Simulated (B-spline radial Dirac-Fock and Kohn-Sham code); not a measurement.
Z = 87 (francium), transition energy 1310 keV. These are calculated numbers from a radial finite-basis atomic code; the model is a Dirac-Hartree-Slater potential of the neutral atom with a Latter tail (no hole, which puts coefficients of high multipoles low close above an edge), finite nucleus with surface currents. Subshells that would emit electrons below 1 keV are left out, and so is internal pair formation.

Q: A pure transition shows α(K) = 0.00850, L1/L2 = 2.28 and L1/L3 = 18.9. What is its multipolarity?
A. E3
B. M1
C. M4
D. E4
E. M2
F. E2
G. M3
H. E1

A: A. For comparison, α(K), L1/L2, L1/L3 are E1 0.00160, 12.4, 22.1; E2 0.00411, 4.29, 20.8; E4 0.0156, 1.55, 15.6; M1 0.0106, 10.0, 168; M2 0.0245, 7.86, 102; M3 0.0418, 5.97, 35.3; M4 0.0673, 4.72, 15.3.
